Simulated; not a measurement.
He II, configuration 1s0.5 2p0.5 (fractional occupations, a model configuration). Method: Dirac Kohn-Sham, SOGGA, spin-unpolarised, spherical densities, point nucleus; open shells fill j = l - 1/2 first; computed with a radial shooting solver on a logarithmic mesh with Libxc functionals.

X-ray form factor f0, the Fourier transform of the density (f0(0) = 1):

sin(theta)/lambda (1/angstrom),f0 (electrons)
0.05,0.904
0.1,0.707
0.15,0.540
0.2,0.434
0.25,0.368
0.3,0.319
0.4,0.240
0.5,0.176
0.6,0.128
0.8,0.067
1,0.037
1.25,0.019
1.5,0.010
2,0.004

Time and hardware: the run behind this took 0.06 s of wall time on one thread (processor not recorded).
